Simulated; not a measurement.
`NBOCN`. Charge 0, multiplicity 1.

Z-matrix (Å, degrees):
```
C
N 1 1.439
O 1 1.405 2 110.4
H 1 1.096 2 107.7 3 120.9
H 1 1.097 2 114.2 3 -118.6
H 2 1.012 1 111.7 3 77.2
H 2 1.011 1 111.4 3 -161.1
B 3 1.369 1 119.2 2 79.2
N 8 1.398 3 118.7 1 -172.7
H 8 1.201 3 121.1 1 9.3
H 9 1.003 8 122.6 3 -177.9
H 9 1.006 8 122.7 3 2.5
```

Task: List the harmonic frequencies (cm⁻¹, unscaled) at PBE0-D4/def2-TZVP. (Estimate.)

Result: the program gave: 86, 119, 173, 268, 422, 439, 556, 606, 777, 850, 917, 983, 1040, 1099, 1146, 1216, 1278, 1353, 1408, 1469, 1520, 1628, 1649, 2589, 3010, 3056, 3542, 3634, 3635, 3747.

Task: Is this a minimum?

Result: Yes, all 30 modes are real.

Task: Give the ideal-gas thermochemistry at 298.15 K and 1 bar (rigid rotor, harmonic oscillator; point group C1, symmetry number 1).

Result: Zero-point energy 264.5 kJ/mol; H(298) − E = 284.4 kJ/mol; entropy 330.4 J/(mol·K), of which translation 162.5, rotation 107.1, vibration 60.8; G(298) − E = 185.9 kJ/mol. Modes under 100 cm⁻¹ are hindered rotations or soft bends, so the harmonic entropy is rough.

Wall-clock times of runs on this molecule (12 atoms): PBE0-D4/def2-TZVP relaxation, 88 s; PBE0-D4/def2-TZVP vibrational analysis, 2.2 min. They ran on 4 threads of Arm Neoverse V1 (where recorded). Some hosts were shared, so the times are rough. The program was a development build.
